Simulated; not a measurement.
Species: Lv IV. Configuration: [Rn] 5f14 6d(3/2: 4, 5/2: 5) 7s2 7p(1/2: 2, 3/2: 0) (not the ground configuration). All-electron calculation, Dirac Kohn-Sham, PBE, spin-unpolarised, spherical densities, finite nucleus; Fermi nuclear charge, rms radius 6.12 fm (estimated from 0.836 A^(1/3) + 0.57 fm). Program: a radial shooting solver on a logarithmic mesh with Libxc functionals.

Normalised radial functions P(r) = r R(r) (large component), r in bohr:

```
   r/bohr * 5f7/2, o 6d3/2, + 6d5/2 (the largest magnitude, 1.32, reaches the edge; | marks zero, & curves that meet)
 0.001766                             &
 0.002412                             &
 0.003322                             &
 0.004538                             &
   0.0062                             &
  0.00847                             &
  0.01157                             &o
  0.01594                             *&
  0.02177                             *+o
  0.02974                             |*+o
  0.04063                             |*  +o
  0.05551                             |  * +o
  0.07583                             |    & *
   0.1044                             |o+         *
   0.1427                        o+   |               *
   0.1949                      &      |              *
   0.2663                          + o|   *
   0.3638               *             |      + o
    0.497  *                          |         &
   0.6844   *                      o +|
    0.935            o*+              |
    1.277         &             *     |
    1.745              +o           * |
    2.384                      +o     *
    3.257                           +o*
    4.485                             &
    6.128                             &
    8.371                             &
```

5f7/2: eigenvalue -149.59 eV, 1 radial node at r = 0.287 bohr, <r> = 0.649 bohr, 90 % of the charge inside 0.968 bohr. 6d3/2: eigenvalue -57.682 eV, 3 radial nodes at r = 0.109, 0.278, 0.641 bohr, <r> = 1.33 bohr, 90 % of the charge inside 1.94 bohr. 6d5/2: eigenvalue -51.844 eV, 3 radial nodes at r = 0.116, 0.291, 0.671 bohr, <r> = 1.41 bohr, 90 % of the charge inside 2.06 bohr.

Run time: the calculation behind this took 0.29 s (wall time) on one thread (processor not recorded).
